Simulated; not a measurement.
Species: neutral erbium. Configuration: [Kr] 4d10 4f12 5p6 6s2 5d2 (not the ground configuration). All-electron calculation, scalar-relativistic Kohn-Sham, LDA (Slater exchange, Perdew-Wang correlation), spin-polarised, spherical densities, point nucleus; open shells are filled with parallel spins first (spin-orbit coupling, left out, can overturn this in heavy ions). Program: a radial shooting solver on a logarithmic mesh with Libxc functionals.

Unscreened Slater integrals over Kohn-Sham orbitals (hartree). They are taken over the spin-up orbitals.

integral      value
F0(5d,5d)   0.37030
F2(5d,5d)   0.18378
F4(5d,5d)   0.11842
F0(5d,6s)   0.28937
G2(5d,6s)  0.093944
F0(5d,4f)   0.49014
F2(5d,4f)   0.11116
F4(5d,4f)  0.053198
G1(5d,4f)  0.055009
G3(5d,4f)  0.042517
G5(5d,4f)  0.031870
F0(5d,5p)   0.45154
F2(5d,5p)   0.20161
G1(5d,5p)   0.22803
G3(5d,5p)   0.13903
F0(6s,6s)   0.25375
F0(6s,4f)   0.33289
G3(6s,4f)  0.011373
F0(6s,5p)   0.31801
G1(6s,5p)  0.023754
F0(4f,4f)    1.1932
F2(4f,4f)   0.55623
F4(4f,4f)   0.34687
F6(4f,4f)   0.24895
F0(4f,5p)   0.74841
F2(4f,5p)   0.25559
G2(4f,5p)   0.13520
G4(4f,5p)   0.10365
F0(5p,5p)   0.62323
F2(5p,5p)   0.33468

Derived for the open shells (J is the average intra-shell exchange parameter used in DFT+U). 4f: F4/F2 = 0.624, F6/F2 = 0.448, J = (286 F2 + 195 F4 + 250 F6)/6435 = 0.04490 hartree. 5d: Racah B = F2/49 - 5 F4/441 = 0.002408 hartree, C = 35 F4/441 = 0.009399 hartree, C/B = 3.90, F4/F2 = 0.644, J = (F2 + F4)/14 = 0.02159 hartree.

The calculation behind this needed 0.27 s on one thread (processor not recorded).
